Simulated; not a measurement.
Values are calculated unless marked as measured or tabulated.
Isoelectronic series with 16 electrons, each ion in its NIST ground configuration. Level of theory: scalar-relativistic Kohn-Sham, PBEsol, spin-polarised, spherical densities, finite nucleus; open shells are filled with parallel spins first (spin-orbit coupling, left out, can overturn this in heavy ions); Fermi nuclear charge, rms radius of each element as measured or else 0.836 A^(1/3) + 0.57 fm (a radial shooting solver on a logarithmic mesh with Libxc functionals). Total energies (hartree) and mean radii <r> (bohr):

ion,configuration,E (hartree),3p down,3p up
Cd32+,[Ne] 3s2 3p4,-4810.19861,0.3123,0.3119
Ba40+,[Ne] 3s2 3p4,-6745.6762,0.2578,0.2575
Gd48+,[Ne] 3s2 3p4,-9050.8109,0.2188,0.2186
Hg64+,[Ne] 3s2 3p4,-14893.4161,0.1666,0.1665
Ra72+,[Ne] 3s2 3p4,-18517.7612,0.1482,0.1481
Cm80+,[Ne] 3s2 3p4,-22695.4349,0.1330,0.1329
Rf88+,[Ne] 3s2 3p4,-27520.0876,0.1202,0.1202

Estimate the row of Hf56+ ([Ne] 3s2 3p4).

Answer. E (hartree) -11754.2242; 3p down 0.1895; 3p up 0.1894.

Time and hardware: 8 timed runs behind this took 0.11 to 0.13 s of wall time each (median 0.11 s), on one thread (processor not recorded).
